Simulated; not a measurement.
Results of a calculation; reference values are marked as such.
Kinetic energies: the exact non-interacting value of the Kohn-Sham orbitals and orbital-free approximations, in hartree. Species: S6+ [Ne]; La3+ [Xe]; Po38+ [Kr] 4d10; Pb3+ [Xe] 4f14 5d10 6s1; Ra+ [Rn] 7s1. Level of theory: non-relativistic Kohn-Sham, exchange-only PBE, spin-polarised, spherical densities, point nucleus (a radial shooting solver on a logarithmic mesh with Libxc functionals). Every spin shell is full or empty, so the densities are truly spherical. Functionals are evaluated on that one density, not self-consistently.

exact: S6+ 387.377; La3+ 8219.01; Po38+ 19844.7; Pb3+ 19521.0; Ra+ 23092.6
Thomas-Fermi: S6+ 359.42; La3+ 7796.7; Po38+ 18877; Pb3+ 18628; Ra+ 22062
TF + vW/9: S6+ 386.35; La3+ 8160.5; Po38+ 19685; Pb3+ 19389; Ra+ 22942
TF + vW/5: S6+ 407.89; La3+ 8451.6; Po38+ 20332; Pb3+ 19999; Ra+ 23646
LC94: S6+ 388.81; La3+ 8221.1; Po38+ 19825; Pb3+ 19526; Ra+ 23102
revAPBEK: S6+ 390.71; La3+ 8238.4; Po38+ 19859; Pb3+ 19557; Ra+ 23137
Perdew 92: S6+ 386.40; La3+ 8161.2; Po38+ 19687; Pb3+ 19391; Ra+ 22944
Pearson: S6+ 381.74; La3+ 8143.2; Po38+ 19646; Pb3+ 19360; Ra+ 22909
LKT: S6+ 512.13; La3+ 9716.4; Po38+ 23119; Pb3+ 22600; Ra+ 26640
DePristo-Kress: S6+ 388.77; La3+ 8206.5; Po38+ 19784; Pb3+ 19483; Ra+ 23050
Ernzerhof: S6+ 389.50; La3+ 8181.7; Po38+ 19735; Pb3+ 19430; Ra+ 22988

Cost: 5 timed runs behind this needed 0.16 to 0.49 s of wall time each (median 0.34 s), on one thread (processor not recorded).
